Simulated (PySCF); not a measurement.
C4H5 (SMILES C=[C]C=C), doublet, geometry from GFN2-xTB. Base run: PBE/3-21G (PySCF).

Here is a job for PySCF.
```python
from pyscf import gto, scf, dft

mol = gto.M(
    atom='''
C     0.846922    1.666202   -0.087472
C     0.098797    0.626242    0.042347
C    -0.689093   -0.455535    0.180704
C    -0.314503   -1.747230   -0.104834
H     1.478742    2.032736    0.712299
H     0.890577    2.241590   -1.004097
H    -1.695126   -0.277397    0.547122
H     0.671379   -1.971071   -0.469908
H    -0.998312   -2.563934    0.030112
''',
    basis='3-21g',
    charge=0,
    spin=1,
    verbose=4,
)

mf = dft.UKS(mol)
mf.xc = 'pbe'
mf.kernel()
```

The base run was repeated with changes; each row names its change, and settings that it needs were set with it.

```
change                                                                            ΔE vs base (µEh)  SCF cycles  <S^2>        outcome
--------------------------------------------------------------------------------  ----------------  ----------  -----  -------------
base                                                                                           0.0          12  0.764      converged
conv_tol = 1e-6                                                                                0.0           9  0.764      converged
level_shift = 0.1 (with mf.max_cycle = 100)                                                    0.0          13  0.764      converged
DIIS = ADIIS                                                                                   0.0          19  0.764      converged
diis = off; damp = 0.3 (with mf.diis_start_cycle = 200; with mf.max_cycle = 150)                 -         150      -  not converged
DIIS = EDIIS                                                                                     -          50      -  not converged
diis_space = 20                                                                                0.0          12  0.764      converged
init_guess = atom                                                                              0.0          12  0.764      converged
damp = 0.5; diis_start_cycle = 5                                                               0.0          14  0.764      converged
diis_space = 12                                                                                0.0          12  0.764      converged
conv_tol_grad = 1e-3                                                                           0.0          12  0.764      converged
conv_tol = 1e-12                                                                               0.0          16  0.764      converged
solver = newton; init_guess = 1e                                                               0.0           -  0.764      converged
```

Open shells are given as the SCF converged; they aren't shown to be the lowest states, and a large step between rows can be another state.
